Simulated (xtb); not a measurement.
F₄MoO, charge +1, doublet, geometry from GFN2-xTB (such geometries of metal compounds can be far from the true shape) (the multiplicity is a formal guess).

xtb was given this input:
```
$ xtb mol.xyz --gfn 0 --chrg 1 --uhf 1 --json

# file mol.xyz
6

Mo     0.04700380    -0.02591911     0.04429024
O      1.17771435    -0.64942219     1.10972418
F     -1.15193834     0.63520863    -1.08543623
F      0.02490160     1.54359112     0.78829207
F      1.03547356    -0.29290642    -1.35893280
F     -1.17464510    -1.18767329     0.46296766
```

### Question
What is the computed total energy (GFN0-xTB in xtb)?

### Answer
-19.3948 Eh

### Question
What partial charges in atom order does GFN0-xTB give?

### Answer
Mo1 0.80, O2 0.19, F3 0.02, F4 0.00, F5 0.00, F6 0.00
